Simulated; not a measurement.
C2H5NOSi (`OC1N=C1[SiH3]`). Total charge 0; spin multiplicity 1.

Cartesian coordinates in Å:
```
O 0.463 1.986 0.864
C 0.828 0.654 0.890
N -0.106 -0.316 1.507
C -0.037 -0.302 0.243
Si -0.802 -1.079 -1.266
H 0.708 2.390 1.702
H 1.892 0.467 1.019
H -1.445 -0.002 -2.055
H -1.792 -2.099 -0.848
H 0.291 -1.698 -2.056
```

(1) List the harmonic frequencies (cm⁻¹, unscaled) at PBE0-D4/def2-TZVP. (Best estimate.)

(2) Is this a minimum?

(3) Give the ideal-gas thermochemistry at 298.15 K and 1 bar (rigid rotor, harmonic oscillator; point group C1, symmetry number 1).

(4) And at 400, 500, 600, 800 and 1000 K?

## Answers

(1) The program gave: 87, 139, 211, 247, 439, 503, 547, 651, 701, 897, 917, 936, 938, 1024, 1090, 1207, 1330, 1411, 1762, 2243, 2253, 2260, 3129, 3837.

(2) Yes, all 24 modes are real.

(3) Zero-point energy 172.0 kJ/mol; H(298) − E = 191.6 kJ/mol; entropy 332.5 J/(mol·K), of which translation 164.6, rotation 110.3, vibration 57.6; G(298) − E = 92.5 kJ/mol. Modes under 100 cm⁻¹ are hindered rotations or soft bends, so the harmonic entropy is rough.

(4) 
```
T (K)  H − E (kJ/mol)  S (J/mol/K)  G − E (kJ/mol)
  400           202.9        365.0            56.9
  500           215.9        393.9            19.0
  600           230.4        420.3           -21.8
  800           262.8        466.8          -110.6
 1000           298.7        506.7          -208.0
```

Wall-clock times of runs on this molecule (10 atoms): PBE0-D4/def2-TZVP relaxation, 45 s; PBE0-D4/def2-TZVP vibrational analysis, 3.2 min. They ran on 4 threads of Arm Neoverse N1. The hosts were shared, so the times are rough. The program was a development build.
